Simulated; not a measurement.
Basis sets compared for Al(OMe2)H3 (C₂H₉AlO). Charge 0, multiplicity 1. Geometry PBE0-D4/def2-SVP. The program on 4 threads of Arm Neoverse N1 on a shared host; times are rough, and most runs start from earlier orbitals.

Cartesian coordinates in Å:
```
Al 0.1776 1.8162 -0.2909
O -0.2747 -0.1191 -0.0366
C -0.3593 -0.6432 1.2794
C 0.1453 -1.0550 -1.0171
H -0.7210 0.1653 1.9266
H 0.6311 -0.9840 1.6238
H -1.0722 -1.4823 1.2971
H 1.1634 -1.4155 -0.7957
H -0.5566 -1.9031 -1.0424
H 0.1356 -0.5366 -1.9839
H -0.2474 1.9549 -1.8309
H 1.7538 1.7741 0.0264
H -0.7756 2.4283 0.8441
```

B3LYP takes the VWN-RPA correlation.

Binding counts from free atoms (Al doublet, O triplet, C triplet, H doublet) in the same basis, without a counterpoise term.

```tsv
level	functions	energy (Eh)	HOMO (eV)	LUMO (eV)	binding per atom (eV)	wall time
HF/STO-3G	33	-392.8927	-7.75	11.74	3.42	0.2 s
HF/6-31G	58	-397.6255	-10.35	3.33	2.41	0.35 s
PBE-D4/def2-SVP	105	-398.7175	-6.03	-0.42	3.50	1.4 s
B3LYP-D4/6-31G	58	-399.2163	-7.13	0.27	3.35	1.3 s
PBE0-D4/def2-SVP	105	-398.7665	-7.31	0.45	3.46	1.7 s
```

Q: Estimate the rows for PBE-D4/def2-TZVP, B3LYP-D4/def2-TZVP, PBE0-D4/def2-TZVP.

A: 
| level | functions | energy (Eh) | HOMO (eV) | LUMO (eV) | binding per atom (eV) | wall time |
| --- | --- | --- | --- | --- | --- | --- |
| PBE-D4/def2-TZVP | 184 | -398.9817 | -6.11 | -0.70 | 3.47 | 2.3 s |
| B3LYP-D4/def2-TZVP | 184 | -399.3724 | -7.18 | -0.07 | 3.45 | 3 s |
| PBE0-D4/def2-TZVP | 184 | -399.0255 | -7.37 | 0.15 | 3.43 | 3.1 s |
